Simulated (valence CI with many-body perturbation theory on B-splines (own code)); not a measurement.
## Which ion has this spectrum?

A relativistic CI+MBPT calculation for an atom or ion with 50 electrons gives these levels (cm⁻¹):

```
J  Parity       E     g
4    even       0  0.79
2    even   54628  0.85
0    even  175316      
5    even  224785  0.94
4    even  255819  0.94
1    even  269768  0.27
6    even  274890  0.96
7    even  282176  0.98
3    even  284780  0.94
8    even  287029  0.99
2    even  288680  0.78
3    even  296177  1.07
2    even  309980  1.28
5    even  330856  1.04
```

The energies are calculated, and their last digits are not significant.

Question: Which is it?
A. Bh57+
B. Lr53+
C. Mt59+
D. Sg56+

Answer: D. Sg56+, ground level (4f5/2^4) J=4.

The run behind this took 2.2 min of wall time on one thread of Intel Xeon at 2.3 GHz. The host was shared, so the time is rough.
